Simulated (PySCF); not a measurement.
# Finite-field polarisability of Hg²⁺ (mercury, charge +2)

[Xe] 4f14 5d10, closed-shell 1S. Calculation: PySCF 2.14, in def2-QZVPPD with the def2 core potential (60 electrons); a scalar-relativistic core potential. Frozen: 5s2 5p6. Energy changes in a uniform field (μhartree):

```
axis  F (au)        HF       MP2      CCSD   CCSD(T)
   x  0.0052   -98.245  -101.643  -100.954  -101.692
   x  0.0104  -393.044  -406.647  -403.887  -406.845
```

(1) Derive α along x at CCSD(T) from the two fields.

(2) And the mean polarisability at each level?

## Answers

(1) With ΔE = −αF²/2 − γF⁴/24, α = −(16 ΔE(F) − ΔE(2F))/(6F²) = 7.521 bohr³.

(2) HF 7.266, MP2 7.518, CCSD 7.467, CCSD(T) 7.521 bohr³.
